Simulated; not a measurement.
Gas-phase electronic energies from the program, PBE0-D4/def2-TZVP geometries. CCSD(T)/CBS is the MP2 limit (def2-TZVPP, def2-QZVPP) plus CCSD(T) − MP2 in def2-TZVPP, frozen cores. DFT in def2-TZVPP. B3LYP here is the variant with VWN-RPA as its local correlation; programs differ in this. Elements past krypton have def2 core potentials. For Sn outer-core shells are correlated without core-valence functions, which leaves a few kJ/mol of doubt a bond. Each species was taken in one conformer, which may not be the lowest.

`[CH3][AlH][N]=C=O` + `FC[S][SnH2][Cl]` → `[CH3][AlH][S]CF` + `O=C=[N][SnH2][Cl]`  (redistribution)

| level | ΔE (kJ/mol) | difference from CCSD(T)/CBS |
| --- | --- | --- |
| PBE-D4 | 52.1 | 0.8 |
| ωB97X-V | 50.2 | -1.1 |
| ωB97M-V | 52.7 | 1.4 |
| B2PLYP | 52.9 | 1.6 |
| PBE | 51.0 | -0.3 |
| PBE0 | 51.4 | 0.1 |
| B3LYP | 55.8 | 4.5 |
| HF/def2-TZVPP | 51.7 | 0.4 |
| MP2/def2-TZVPP | 50.4 | -0.9 |
| CCSD/def2-TZVPP | 49.2 | -2.1 |
| CCSD(T)/def2-TZVPP | 47.8 | -3.5 |
| HF/def2-QZVPP | 51.8 | 0.5 |
| MP2/def2-QZVPP | 52.4 | 1.1 |
| SCS-MP2/def2-QZVPP | 50.7 | -0.6 |
| HF/CBS(def2) | 51.8 | 0.5 |
| MP2/CBS(def2) | 53.9 | 2.6 |
| CCSD(T)/CBS | 51.3 | 0 |

Largest T1 diagnostic among the species: 0.015.

CCSD(T)/CBS has its own doubt, a few kJ/mol and more with outer-core shells, so smaller differences from it don't rank the levels.

Wall times of runs on species here (7 to 11 atoms): PBE-D4/def2-TZVPP single point (4 runs), 0.8 to 4.9 s each; wB97X-V/def2-TZVPP single point (4 runs), 2.1 to 16 s each; MP2/def2-QZVPP single point (4 runs), 4.5 to 37 s each; CCSD(T)/def2-TZVPP single point (4 runs), 34 s to 8 min each. They ran on 2 to 4 threads of Arm Neoverse N1 or Arm Neoverse V1 (where recorded). Some hosts were shared with other jobs. The program was a development build.
